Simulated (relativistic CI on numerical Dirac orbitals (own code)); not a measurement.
## No⁴⁺: 6p photoemission

Computed with this model: Dirac-Coulomb-Breit CI, KLI orbitals optimised for each configuration, model QED, valence Slater integrals scaled by 0.8, multiplet model of photoemission in the sudden approximation; configurations [Rn] 5f12 → [Xe] 4f14 5d10 5f12 6s2 6p5; 80 K; Lorentzian 0.56 eV and Gaussian 0.5 eV FWHM. Energies are those of the free ion, without screening or charge transfer. The energies are binding energies and can lie tens of eV above those of solids. S is read from ⟨S²⟩ = S(S + 1).

Computed curve for free ion, scaled to 100 at the maximum (points under 2 are left out and the grid is thinned):

```json
{"Energy (eV)": "68.0", "Intensity": "2.1"}
{"Energy (eV)": "68.3", "Intensity": "2.6"}
{"Energy (eV)": "68.6", "Intensity": "3.5"}
{"Energy (eV)": "68.8", "Intensity": "4.4"}
{"Energy (eV)": "69.1", "Intensity": "6.6"}
{"Energy (eV)": "69.4", "Intensity": "11.0"}
{"Energy (eV)": "69.7", "Intensity": "21.7"}
{"Energy (eV)": "70.0", "Intensity": "49.2"}
{"Energy (eV)": "70.2", "Intensity": "77.3"}
{"Energy (eV)": "70.5", "Intensity": "100.0"}
{"Energy (eV)": "70.8", "Intensity": "77.1"}
{"Energy (eV)": "71.1", "Intensity": "41.6"}
{"Energy (eV)": "71.4", "Intensity": "20.6"}
{"Energy (eV)": "71.6", "Intensity": "14.9"}
{"Energy (eV)": "71.9", "Intensity": "13.9"}
{"Energy (eV)": "72.2", "Intensity": "19.7"}
{"Energy (eV)": "72.5", "Intensity": "22.7"}
{"Energy (eV)": "72.8", "Intensity": "15.7"}
{"Energy (eV)": "73.0", "Intensity": "10.9"}
{"Energy (eV)": "73.3", "Intensity": "7.0"}
{"Energy (eV)": "73.6", "Intensity": "5.8"}
{"Energy (eV)": "73.9", "Intensity": "5.2"}
{"Energy (eV)": "74.1", "Intensity": "4.2"}
{"Energy (eV)": "74.4", "Intensity": "2.8"}
{"Energy (eV)": "74.7", "Intensity": "2.2"}
{"Energy (eV)": "89.3", "Intensity": "2.3"}
{"Energy (eV)": "89.6", "Intensity": "3.3"}
{"Energy (eV)": "89.8", "Intensity": "4.6"}
{"Energy (eV)": "90.1", "Intensity": "8.4"}
{"Energy (eV)": "90.4", "Intensity": "18.2"}
{"Energy (eV)": "90.7", "Intensity": "34.9"}
{"Energy (eV)": "91.0", "Intensity": "43.5"}
{"Energy (eV)": "91.2", "Intensity": "44.8"}
{"Energy (eV)": "91.5", "Intensity": "44.7"}
{"Energy (eV)": "91.8", "Intensity": "29.4"}
{"Energy (eV)": "92.1", "Intensity": "13.5"}
{"Energy (eV)": "92.4", "Intensity": "6.6"}
{"Energy (eV)": "92.6", "Intensity": "4.5"}
{"Energy (eV)": "92.9", "Intensity": "2.9"}
{"Energy (eV)": "93.2", "Intensity": "2.0"}
```

The ground state has S = 0.98, and the centroid lies at 77.67 eV.
